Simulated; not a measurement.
As₆Se. Total charge 0; singlet. Geometry r2SCAN-D4/def2-SVP, basis def2-TZVP.

```xyz
7

As   -1.772   -1.026   -0.494
As    0.130    1.754   -0.821
As    0.699   -0.219    2.103
As   -0.949    0.179   -2.290
As   -1.316    0.857    0.971
As    2.067    0.306    0.138
Se    1.140   -1.850    0.393
```

```
run  HOMO (eV)  LUMO (eV)
  A      -5.46      -3.44
  B      -5.72      -3.53
  C      -6.34      -2.90
  D      -5.24      -3.24
  E      -8.52      -1.22
```

LC-ωPBE has ω = 0.4 bohr⁻¹. Another isomer (singlet) lies 0.93 eV lower at PBE0-D4/def2-TZVP; other spin states weren't run for this one.

Question: The runs used BLYP, LC-ωPBE, PBE, PBE0, r2SCAN. Estimate which is which.

Answer: A PBE (0 % exact exchange); B r2SCAN (0 % exact exchange); C PBE0 (25 % exact exchange); D BLYP (0 % exact exchange); E LC-ωPBE (range-separated). Exact exchange lowers occupied and raises empty levels; among semilocal functionals meta-GGAs tend to open the gap a little, and such runs are hard to tell apart. The gap grows from 2.00 eV (BLYP) to 7.30 eV (LC-ωPBE). The restricted singlet is unstable towards broken spin symmetry in Hartree–Fock (as tested in another run); at PBE-D4/def2-TZVP, r2SCAN-D4/def2-TZVP, PBE0-D4/def2-TZVP, BLYP-D4/def2-TZVP and others this wasn't settled.

Wall time of the runs with 7 atoms in the input: BLYP-D4/def2-TZVP single point, 11 s; PBE-D4/def2-TZVP single point, 14 s; LC-wPBE/def2-TZVP single point, 21 s; r2SCAN-D4/def2-TZVP single point, 27 s; PBE0-D4/def2-TZVP single point, 37 s. They ran on 4 threads of Arm Neoverse V1. This isn't a like-for-like benchmark. The hosts were shared, so the times are rough. The program was a development build.
